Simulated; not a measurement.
`N[SiH2]N` + `N[Si@H](F)C[Si@@H](N)F` → `N[SiH2]C[SiH](N)F` + `N[SiH](N)F`  (redistribution)

Computed with an electronic-structure code on PBE0-D4/def2-TZVP structures; ΔE is electronic, products minus reactants. CCSD(T)/CBS is the MP2 limit (def2-TZVPP, def2-QZVPP) plus CCSD(T) − MP2 in def2-TZVPP, frozen cores. This one scheme is used for every species. Functionals use def2-TZVPP. B3LYP here is the variant with VWN-RPA as its local correlation; programs differ in this. One conformer a species, not always the lowest.

`N[SiH2]N`:

Z-matrix (Å, degrees):
```
Si
N 1 1.711
N 1 1.711 2 108.5
H 1 1.493 2 103.5 3 -125.0
H 1 1.493 2 117.1 3 116.6
H 2 1.006 1 120.5 3 150.7
H 2 1.007 1 121.6 3 -58.1
H 3 1.006 1 120.5 2 150.7
H 3 1.007 1 121.6 2 -58.1
```

`N[Si@H](F)C[Si@@H](N)F`:

```xyz
15

N    -1.998    0.307    0.525
Si   -0.897   -0.937    0.875
F     0.030   -0.627    2.161
C     0.302   -1.192   -0.516
Si    1.126    0.356   -1.129
N     1.078    1.540    0.099
F     2.616   -0.027   -1.591
H    -1.653    1.220    0.271
H    -2.894    0.351    0.980
H    -1.688   -2.140    1.224
H    -0.219   -1.662   -1.356
H     1.077   -1.892   -0.187
H     0.488    0.940   -2.331
H     1.252    1.281    1.059
H     1.381    2.483   -0.084
```

`N[SiH2]C[SiH](N)F`:

```xyz
15

N     1.522    0.545   -1.156
Si    1.360   -0.834   -0.110
C     0.087   -0.462    1.203
Si   -1.610   -0.043    0.577
N    -1.486    1.243   -0.519
F    -2.203   -1.399   -0.056
H     1.945    0.384   -2.058
H     1.898    1.395   -0.759
H     0.938   -1.957   -0.985
H     2.636   -1.229    0.561
H     0.018   -1.337    1.860
H     0.452    0.368    1.819
H    -2.580    0.323    1.638
H    -2.289    1.732   -0.876
H    -0.688    1.271   -1.140
```

`N[SiH](N)F`:

```xyz
9

N    -0.199   -1.301    0.586
Si   -0.480    0.271    0.009
N     0.994    0.892   -0.548
F    -1.629    0.073   -1.093
H    -0.946   -1.972    0.649
H     0.542   -1.493    1.238
H    -1.031    1.287    0.937
H     1.147    1.883   -0.631
H     1.602    0.359   -1.147
```

```tsv
level	ΔE (kJ/mol)
PBE	-6.2
r2SCAN	-6.1
PBE0	-6.9
B3LYP	-6.5
HF/def2-TZVPP	-6.9
MP2/def2-TZVPP	-7.1
MP2/def2-QZVPP	-6.6
SCS-MP2/def2-QZVPP	-6.3
```

What does CCSD(T)/CBS give? (An estimate is asked.)

Computed: -6.4 kJ/mol. The listed levels differ from it by 0.2, 0.3, -0.5, -0.1, -0.5, -0.7, -0.2, 0.1 kJ/mol.

Largest T1 diagnostic among the species: 0.011.

CCSD(T)/CBS has its own doubt, a few kJ/mol and more with outer-core shells, so smaller differences from it don't rank the levels.

Wall-clock times of runs on species here (9 to 15 atoms): PBE0-D4/def2-TZVPP single point (4 runs), 2.1 to 37 s each on 2 threads, plus one NVIDIA H100 GPU for 2 of the runs; CCSD(T)/def2-QZVPP single point, 12 s on one NVIDIA H100 GPU, with 2 threads; MP2/def2-QZVPP single point (3 runs), 4.3 to 36 s each on 2 threads, plus one NVIDIA H100 GPU for 2 of the runs; PBE0-D4/def2-TZVP relaxation (4 runs), 17 s to 2.7 min each on 2 threads, plus one NVIDIA H100 GPU for 2 of the runs; CCSD(T)/def2-TZVPP single point (4 runs), 3.8 to 91 s each on 2 threads, plus one NVIDIA H100 GPU for 3 of the runs; PBE0-D4/def2-TZVP vibrational analysis (2 runs), 53 s to 1.8 min each on 2 threads. The processor was AMD EPYC 7R13 (where recorded). Some hosts and some GPUs were shared, so the times are rough. The program was a development build.
